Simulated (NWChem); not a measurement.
System: C$_{2}$HCl$_{2}$ cation

Input file for NWChem:

```
start job
memory heap 200 mb stack 900 mb global 1100 mb
charge 1
geometry units angstroms noautosym nocenter noautoz
  Cl     0.259895    -2.079979     0.000000
  C     -0.242677    -0.602587     0.000000
  C     -0.678919     0.621355     0.000000
  Cl     0.324676     1.980408     0.000000
  H     -1.778305     0.756121     0.000000
end
basis spherical
  Cl library 6-31g*
  C library 6-31g*
  H library 6-31g*
end
dft
  xc hfexch
  iterations 150
  mulliken
end
task dft energy
esp
  recalculate
  probe 0.07
  range 0.3
  factor 1.0
  spacing 0.02
end
task esp
```

Output (shortened):

```
             Northwest Computational Chemistry Package (NWChem) 7.3.0
             --------------------------------------------------------

                             Geometry "geometry" -> ""
                             -------------------------

 Output coordinates in angstroms (scale by  1.889725989 to convert to a.u.)

  No.       Tag          Charge          X              Y              Z
 ---- ---------------- ---------- -------------- -------------- --------------
    1 Cl                  17.0000     0.25989500    -2.07997900     0.00000000
    2 C                    6.0000    -0.24267700    -0.60258700     0.00000000
    3 C                    6.0000    -0.67891900     0.62135500     0.00000000
    4 Cl                  17.0000     0.32467600     1.98040800     0.00000000
    5 H                    1.0000    -1.77830500     0.75612100     0.00000000

 Effective nuclear repulsion energy (a.u.)     168.8300290354

  xc_inp: hfexch multiplicative factor not found.

                                 NWChem DFT Module
                                 -----------------

 Summary of "ao basis" -> "ao basis" (spherical)
 ------------------------------------------------------------------------------
       Tag                 Description            Shells   Functions and Types
 ---------------- ------------------------------  ------  ---------------------
 Cl                          6-31g*                  8       18   4s3p1d
 C                           6-31g*                  6       14   3s2p1d
 H                           6-31g*                  2        2   2s

            General Information
            -------------------
          SCF calculation type: DFT
          Wavefunction type:  closed shell.
          No. of atoms     :     5
          No. of electrons :    46
           Alpha electrons :    23
            Beta electrons :    23
          Charge           :     1
          Spin multiplicity:     1
          Use of symmetry is: off; symmetry adaption is: off
          Maximum number of iterations: 150
          AO basis - number of functions:    66
                     number of shells:    30
          Convergence on energy requested:  1.00D-06
          Convergence on density requested:  1.00D-05
          Convergence on gradient requested:  5.00D-04

              XC Information
              --------------
                     Hartree-Fock (Exact) Exchange  1.000

      Superposition of Atomic Density Guess
      -------------------------------------

 Sum of atomic energies:        -994.71990627

 Renormalizing density from      47.00 to     46

      Non-variational initial energy
      ------------------------------

 Total energy =    -982.888230
 1-e energy   =   -1671.236367
 2-e energy   =     519.518108
 HOMO         =      -0.545561
 LUMO         =      -0.401427

     ---------------------------------------------
      Total Density - Mulliken Population Analysis
     ---------------------------------------------

    Atom       Charge   Shell Charges
 -----------   ------   -------------------------------------------------------
    1 Cl  17    16.76   2.00  2.00  5.99  1.49  3.78  0.41  1.05  0.04
    2 C    6     5.29   2.00  0.74  1.45  0.49  0.56  0.04
    3 C    6     6.32   2.00  0.72  1.91  0.60  1.05  0.04
    4 Cl  17    17.05   2.00  2.00  5.99  1.50  3.96  0.41  1.15  0.03
    5 H    1     0.59   0.40  0.19

   convergence    iter        energy       DeltaE   RMS-Dens  Diis-err
 ---------------- ----- ----------------- --------- --------- ---------
 d= 0,ls=0.0,diis     1   -994.7396676751 -1.16D+03  2.03D-02  8.68D-01
 d= 0,ls=0.0,diis     2   -994.8228992926 -8.32D-02  6.92D-03  2.70D-01
 d= 0,ls=0.0,diis     3   -994.8600433861 -3.71D-02  2.01D-03  1.09D-02
 d= 0,ls=0.0,diis     4   -994.8627150862 -2.67D-03  9.05D-04  1.30D-03
 d= 0,ls=0.0,diis     5   -994.8632135534 -4.98D-04  3.89D-04  1.43D-04
  Resetting Diis
 d= 0,ls=0.0,diis     6   -994.8632852705 -7.17D-05  1.34D-04  3.25D-05
 d= 0,ls=0.0,diis     7   -994.8632944730 -9.20D-06  2.74D-05  1.81D-06
 d= 0,ls=0.0,diis     8   -994.8632949787 -5.06D-07  1.06D-05  7.96D-07
 d= 0,ls=0.0,diis     9   -994.8632951073 -1.29D-07  1.24D-05  1.17D-07
 d= 0,ls=0.0,diis    10   -994.8632951736 -6.63D-08  2.11D-06  7.92D-09

         Total DFT energy =     -994.863295173572
      One electron energy =    -1696.034455266542
           Coulomb energy =      597.848020766104
    Exchange-Corr. energy =      -65.506889708546
 Nuclear repulsion energy =      168.830029035412

 Numeric. integr. density =        0.000000000000

                       DFT Final Molecular Orbital Analysis
                       ------------------------------------

 Vector   21  Occ=2.000000D+00  E=-7.348198D-01
              MO Center=  1.0D-01,  6.9D-01, -2.2D-15, r^2= 3.9D+00
   Bfn.  Coefficient  Atom+Function         Bfn.  Coefficient  Atom+Function
  ----- ------------  ---------------      ----- ------------  ---------------
    55      0.551674  4 Cl pz                 9     -0.391488  1 Cl pz
    59      0.244929  4 Cl pz                37      0.229980  3 C  pz
    51     -0.211231  4 Cl pz                13     -0.182907  1 Cl pz
    41      0.165550  3 C  pz                 5      0.146366  1 Cl pz
    23      0.092450  2 C  pz                27      0.041251  2 C  pz

 Vector   22  Occ=2.000000D+00  E=-6.788015D-01
              MO Center=  2.1D-01,  1.9D+00,  1.4D-15, r^2= 1.5D+00
   Bfn.  Coefficient  Atom+Function         Bfn.  Coefficient  Atom+Function
  ----- ------------  ---------------      ----- ------------  ---------------
    53      0.609699  4 Cl px                54     -0.411575  4 Cl py
    57      0.288806  4 Cl px                49     -0.231488  4 Cl px
    58     -0.220717  4 Cl py                24     -0.180432  2 C  s
    50      0.156464  4 Cl py                38      0.125399  3 C  s
    66      0.122590  5 H  s                 35     -0.103636  3 C  px

 Vector   23  Occ=2.000000D+00  E=-6.162063D-01
              MO Center=  7.4D-03,  2.3D-01,  2.2D-17, r^2= 3.8D+00
   Bfn.  Coefficient  Atom+Function         Bfn.  Coefficient  Atom+Function
  ----- ------------  ---------------      ----- ------------  ---------------
    55      0.478533  4 Cl pz                 9      0.372098  1 Cl pz
    23     -0.352070  2 C  pz                59      0.272267  4 Cl pz
    27     -0.262690  2 C  pz                37     -0.242470  3 C  pz
    13      0.231828  1 Cl pz                51     -0.180599  4 Cl pz
    41     -0.157784  3 C  pz                 5     -0.137075  1 Cl pz

 Vector   24  Occ=0.000000D+00  E=-2.229362D-01
              MO Center= -1.8D-01, -5.9D-01,  2.3D-15, r^2= 2.6D+00
   Bfn.  Coefficient  Atom+Function         Bfn.  Coefficient  Atom+Function
  ----- ------------  ---------------      ----- ------------  ---------------
    25      0.552417  2 C  px                21      0.469499  2 C  px
    11     -0.318291  1 Cl px                 7     -0.308037  1 Cl px
    26      0.270235  2 C  py                54      0.227568  4 Cl py
    66      0.181564  5 H  s                 58      0.166291  4 Cl py
    22      0.151212  2 C  py                 3      0.113327  1 Cl px

 Vector   25  Occ=0.000000D+00  E=-1.028181D-01
              MO Center= -4.0D-01,  9.8D-02, -6.4D-16, r^2= 2.6D+00
   Bfn.  Coefficient  Atom+Function         Bfn.  Coefficient  Atom+Function
  ----- ------------  ---------------      ----- ------------  ---------------
    41      0.744294  3 C  pz                27     -0.656771  2 C  pz
    37      0.424196  3 C  pz                23     -0.398771  2 C  pz
    13      0.263401  1 Cl pz                59     -0.236479  4 Cl pz
    55     -0.180695  4 Cl pz                 9      0.177693  1 Cl pz
    15     -0.093927  1 Cl d -1              51      0.066183  4 Cl pz

[...]

                     NWChem Electrostatic Potential Fit Module
                     -----------------------------------------

 Atom parameters

 Number of atoms is                                    5
 Number of basis functions is                         66

 Grid parameters

 Maximum number of grid points is                  26359
 Number of grid points is                          26358
 Grid range                                     0.300000 nm
 Grid spacing                                   0.020000 nm
 Probe radius                                   0.070000 nm
 Atom radius factor                             1.000000

 Atomic radii

    1    0.100000
    6    0.147000
   17    0.169000
 FASTESP  F
  using M.O. file = ./job.movecs

    Atom              Coordinates                           Charge

                                                  ESP

    1 Cl    0.025990   -0.207998    0.000000    0.381277
    2 C    -0.024268   -0.060259    0.000000    0.291827
    3 C    -0.067892    0.062136    0.000000   -0.143415
    4 Cl    0.032468    0.198041    0.000000    0.171555
    5 H    -0.177831    0.075612    0.000000    0.298756
                                            ------------
                                                1.000000

 Dipole moment                                  0.489152

 Quadrupole moment Qxx                         -2.563077
                   Qyy                         13.938990
                   Qzz                        -11.375914

 RMS deviation kJ/mol                           0.125838

 RRMS %                                         4.683946
```

Level: Hartree-Fock/6-31G* (spherical d). Geometry: optimised at PBE0/def2-SVP.
